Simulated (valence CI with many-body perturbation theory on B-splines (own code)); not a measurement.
## Valence orbitals of Ac23+

Level of theory: relativistic CI+MBPT: six valence electrons over a frozen Dirac-Fock core [Kr] 4d10 4f14, radial functions for each j: 9 s, 9 p, 8 d, 6 f, 3 g, 1 h, with the one-electron correlation potential Σ1, the two-electron term Σ2, the three-electron term Σ3, Breit, model QED; selected CI, second order for the rest, scaled by the run's own slope (own B-spline code, finite nucleus).

No measured levels were compared; by estimate levels hold to about 250 cm⁻¹ or 0.2 % of their energy and the worst to 1 %, as in measured heavy ions of charge 2 to 7; those with d or f electrons hold less well. Among the levels kept, up to 290 cm⁻¹ of a level comes from second order outside the variational space, and about a tenth of that is noise between levels of different J, which matters for small intervals. The list stops below the first excitations out of the core.

These are the spectroscopic orbitals of the CI (the correlating ones are not listed), shaped by the core and the other valence electrons. h is the expectation value of the core's Dirac-Fock operator, without the valence repulsion; Σ1 is computed up to l = 3 at one energy for each symmetry, that of its lowest orbital but kept below the first core excitation, so for empty shells it is not the orbital's own correlation shift; Breit and QED include the response of the core.

```tsv
Orbital	h (hartree)	Σ1 (cm⁻¹)	Breit (cm⁻¹)	QED (cm⁻¹)	⟨r⟩ (bohr)
5s1/2	-33.998	-23839	6086	5084	0.6778
6s1/2	-20.253	-7445	2568	2141	1.157
7s1/2	-13.489	-3411	1300	1100	1.764
8s1/2	-9.6433	-1900	765	648	2.492
5p1/2	-31.708	-23190	9209	478	0.6978
6p1/2	-19.122	-7273	3874	200	1.201
7p1/2	-12.858	-3430	2009	105	1.826
8p1/2	-9.2547	-1939	1200	63.0	2.573
5p3/2	-29.556	-18099	4594	745	0.7536
6p3/2	-18.124	-6093	2011	325	1.272
7p3/2	-12.308	-2962	1216	175	1.911
8p3/2	-8.9179	-1703	735	106	2.674
5d3/2	-25.946	-14616	3119	-200	0.8014
6d3/2	-16.302	-5291	1415	-89.8	1.364
7d3/2	-11.269	-2732	797	-50.3	2.038
5d5/2	-25.539	-13656	1951	-24.3	0.8171
6d5/2	-16.105	-5036	888	-10.9	1.382
7d5/2	-11.157	-2615	513	-6.0	2.061
5f5/2	-21.134	-9682	643	-142	0.9069
6f5/2	-13.905	-4239	350	-73.6	1.522
5f7/2	-21.034	-9417	178	-85.8	0.9129
6f7/2	-13.854	-4134	94.6	-44.9	1.529
5g7/2	-17.157		66.9	-10.9	1.016
5g9/2	-17.153		-46.3	-2.2	1.017
```

Among the shells of the start configuration 5s2 5p4, Σ1 is largest in size for 5s1/2, where it is 0.32 % of h.

Lowest root of each symmetry, sizes in configuration state functions:

| J | Parity | Roots | Reference | Variational | Second order | Change by selected CI (cm⁻¹) | Change by second order (cm⁻¹) |
| --- | --- | --- | --- | --- | --- | --- | --- |
| 0 | even | 2 | 24 | 13667 | 616861 | -15280 | -38 |
| 1 | even | 1 | 46 | 19038 | 1203177 | -13873 | -72 |
| 2 | even | 2 | 65 | 30294 | 2311976 | -13991 | -65 |
| 0 | odd | 2 | 25 | 26630 | 712988 | -21360 | -39 |
| 1 | odd | 4 | 66 | 59996 | 3030960 | -21852 | -95 |
| 2 | odd | 4 | 81 | 56093 | 4551925 | -21442 | -203 |
| 3 | odd | 3 | 72 | 53933 | 4228760 | -22688 | -190 |
| 4 | odd | 2 | 50 | 52643 | 4388566 | -22686 | -161 |

The calculation behind this took 7.8 min of wall time on one thread of Intel Xeon at 2.3 GHz. The host was shared with other jobs, which can slow a run.
